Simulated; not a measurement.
Interaction energy ladder

The pair of F⁻ (SMILES [F-], atom 1) and C$_{2}$H$_{6}$O (SMILES COC, atoms 2–10), both closed shells, in one local arrangement (a lower one may exist), relaxed at PBE0-D4/def2-TZVPD:

```
10
angstrom
F -0.5341 -0.1563 -2.3721
C 1.1733 -0.2443 0.0603
O 0.3308 0.5909 0.8290
C -1.0261 0.3468 0.5166
H 1.1780 -1.2711 0.4689
H 2.1887 0.1582 0.1402
H 0.8263 -0.2750 -0.9900
H -1.3727 -0.5856 0.9980
H -1.6078 1.1785 0.9279
H -1.1564 0.2579 -0.5787
```

Computed with an electronic-structure code (basis: def2-TZVPPD, with def2-QZVPPD for the basis limit); correlated methods freeze the cores. B3LYP uses VWN-RPA correlation. Extrapolation: Hartree–Fock as exp(−7.88 √X), correlation as X^−2.97. Interaction energies count from these two fragments, frozen as in the pair, with the counterpoise correction; negative means bound.

What is the interaction energy by CCSD(T) at an estimated basis limit (MP2 extrapolated from triple and quadruple zeta, plus CCSD(T) − MP2 in triple zeta)? (Judge from chemistry; the value comes from the calculation.)

By the calculation: -15.61 kcal/mol. Hartree–Fock alone gives -12.15 kcal/mol at the basis limit. It counts from the two fragments frozen as in the pair.

The same quantity by other methods in triple zeta, and each one's difference from that estimate:
| method | E_int (kcal/mol) | difference |
| --- | --- | --- |
| PBE-D4 | -16.14 | -0.53 |
| revPBE-D4 | -14.80 | 0.81 |
| BLYP-D4 | -14.93 | 0.68 |
| r2SCAN-D4 | -16.61 | -0.99 |
| B97M-V | -15.84 | -0.23 |
| PBE0-D4 | -16.30 | -0.69 |
| B3LYP-D4 | -15.61 | 0.00 |
| HSE06-D4 | -16.27 | -0.65 |
| wB97X-V | -15.33 | 0.29 |
| wB97M-V | -15.61 | 0.00 |
| B2PLYP | -14.32 | 1.29 |
| HF | -12.08 | 3.53 |
| MP2 | -14.03 | 1.58 |
| CCSD | -14.23 | 1.38 |
| CCSD(T) | -14.63 | 0.98 |
Differences are method less estimate.

Energy to bend the free fragments (PBE0-D4 minima) into their shapes in the pair, CCSD(T)/def2-TZVPPD: C$_{2}$H$_{6}$O 1.20 kcal/mol. This must be added to the interaction energy to get the binding energy from relaxed fragments.

Basis-set superposition shift (counterpoise-corrected less uncorrected): CCSD(T) 0.96; MP2 0.95; HF 0.05; PBE0-D4 0.07; wB97M-V 0.06 kcal/mol.

T1 diagnostic: at most 0.023.

For scale, one of the runs: CCSD(T)/def2-TZVPPD, 256 basis functions, launched by `dft run in.yaml --threads 4 --pin off --events-out ev --progress --plain --max-ram 9574MiB`. Hardware: 4 CPU threads of an Arm Neoverse V2, shared host. Wall time 2.3 min; peak host memory 6.2 GiB.
